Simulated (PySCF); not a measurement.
Cost against size for one kind of job: GIAO PBE0/pcSseg-1 NMR shielding, non-relativistic, gas phase in PySCF; work: shieldings, ring-centre shieldings, charges and field gradients. Hardware: one thread of an Arm Neoverse V2, no GPU, shared host. The host was shared with other jobs, so the times are rough.

```tsv
species (SMILES)	atoms	electrons	basis functions	SCF cycles	wall time
CN[Si@@H]1[SiH2]O[Si@@H]1N	17	80	190	14	?
O=COC1=COCCC1	17	68	193	15	?
C#CB/C=C\CC1CC1	20	64	208	14	42 s
Cc1nn2ccccc2p1	17	78	212	15	?
C#Cc1pcnn1CC=C	17	78	212	16	42 s
F[C@@H]1C[C@@H]2CCC[C@@H]2[C@@H]1Cl	22	86	237	14	45 s
```

**Question.** Estimate the withheld figures.

**Answer.** `CN[Si@@H]1[SiH2]O[Si@@H]1N`: 32 s; `O=COC1=COCCC1`: 27 s; `Cc1nn2ccccc2p1`: 37 s.

***

Cost against size for one kind of job: GIAO PBE0/pcSseg-1 NMR shielding, non-relativistic, gas phase (PySCF 2.14.0, density-fitted response routines); work: shieldings, charges and field gradients. Hardware: an Arm Neoverse V2 with one thread (shared host). Other jobs ran on the host; a repeat could differ by tens of per cent or more.

```
       species (SMILES)  atoms  electrons  basis functions  SCF cycles  wall time
              CCC(=O)NC     15         48              147          14       11 s
      C=C(C#N)C[SiH2]Cl     13         68              163          14       21 s
N#[C][GeH2][GeH2][SiH3]     12         98              175          12          ?
  C[N](C=O)[GeH2][AsH2]     14        100              190          13          ?
      CS[SiH2]OC(C)(C)C     22         82              220          13       43 s
   BC[C@@H](BB(Cl)Cl)CC     20         84              222          13          ?
     CSc1cc(C)cc(C#N)c1     20         86              239          15       51 s
```

**Question.** Estimate the withheld figures.

**Answer.** `N#[C][GeH2][GeH2][SiH3]`: 20 s; `C[N](C=O)[GeH2][AsH2]`: 26 s; `BC[C@@H](BB(Cl)Cl)CC`: 47 s.
